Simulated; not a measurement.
`C=CB(C)N` + HCl → `CB(N)Cl` + `C=C`  (ligand exchange at a B–C bond)

Calculated with an electronic-structure code (gas phase, PBE0-D4/def2-TZVP geometries, no zero-point term in ΔE). CCSD(T)/CBS adds triple-zeta CCSD(T) − MP2 to the extrapolated MP2 energy (def2 sets, frozen cores). This one scheme is used for every species. DFT in def2-TZVPP. Each species was taken in one conformer, which may not be the lowest.

`C=CB(C)N`:

```xyz
13

C     0.193   -1.981    0.566
C     0.628   -0.743    0.794
B     0.116    0.519    0.028
C    -0.975    0.432   -1.106
N     0.662    1.759    0.379
H     0.563   -2.844    1.113
H    -0.564   -2.184   -0.187
H     1.390   -0.623    1.568
H    -1.234    1.404   -1.534
H    -1.898   -0.021   -0.730
H    -0.636   -0.209   -1.926
H     0.394    2.622   -0.059
H     1.361    1.869    1.095
```

HCl:

```xyz
2

Cl    0.589   -0.235    0.082
H    -0.589    0.235   -0.082
```

`CB(N)Cl`:

Z-matrix (Å, degrees):
```
C
B 1 1.563
H 1 1.094 2 110.4
H 1 1.093 2 113.2 3 -121.5
H 1 1.094 2 110.4 3 117.0
N 2 1.389 1 124.0 3 121.5
Cl 2 1.786 1 119.1 3 -58.5
H 6 1.005 2 123.0 1 180.0
H 6 1.005 2 122.4 1 0.0
```

`C=C`:

Cartesian coordinates in Å:
```
C 0.552 0.309 0.192
C -0.552 -0.309 -0.192
H 1.497 -0.216 0.284
H 0.559 1.368 0.429
H -1.497 0.216 -0.284
H -0.559 -1.368 -0.429
```

```
           level  ΔE (kJ/mol)  difference from CCSD(T)/CBS
     LDA (SPW92)        -72.7                          4.4
         PBE0-D4        -78.1                         -1.0
      r2SCAN0-D4        -81.2                         -4.1
         ωB97M-V        -80.2                         -3.1
             PBE        -78.8                         -1.7
    MP2/def2-SVP        -86.0                         -8.9
CCSD(T)/def2-SVP        -83.8                         -6.7
  MP2/def2-TZVPP        -78.9                         -1.8
 CCSD/def2-TZVPP        -77.1                          0.0
    HF/CBS(def2)        -88.2                        -11.1
     CCSD(T)/CBS        -77.1                            0
```

Largest T1 diagnostic among the species: 0.012.

In def2-TZVPP, CCSD(T) changes the Hartree–Fock value by +12.9 kJ/mol (the triples alone add +1.1 kJ/mol) and MP2 changes it by +10.1 kJ/mol. Leaving LDA and LC-ωPBE aside and taking each functional with its dispersion term where it has one, the values, not all of them listed here, spread over 6.7 kJ/mol, from r2SCAN0-D4 to revPBE-D4. LDA lies +6.1 kJ/mol from PBE without D4. At CCSD(T), def2-SVP lies −6.7 kJ/mol from the extrapolated value and def2-TZVPP +1.0 kJ/mol.

CCSD(T)/CBS has its own doubt, a few kJ/mol and more with outer-core shells, so smaller differences from it don't rank the levels.

Wall times of runs on species here (2 to 13 atoms): revPBE-D4/def2-TZVPP single point (4 runs), 0.2 to 2.2 s each on 2 to 4 threads; PBE0-D4/def2-TZVPP single point (4 runs), 0.2 to 2.7 s each on 2 to 4 threads; LC-wPBE/def2-TZVPP single point (3 runs), 0.65 to 2.5 s each on 2 to 4 threads; B97M-V/def2-TZVPP single point (4 runs), 0.7 to 8.5 s each on 2 to 4 threads; CCSD(T)/def2-TZVPP single point (4 runs), 0.25 s to 2.8 min each on 2 to 4 threads, plus one NVIDIA H100 GPU for one of the runs; PBE0-D4/def2-TZVP vibrational analysis (4 runs), 1.5 s to 2.8 min each on 2 to 4 threads. They ran on AMD EPYC 7R13 or Arm Neoverse V1 (where recorded). Some hosts and some GPUs were shared, so the times are rough. The program was a development build.
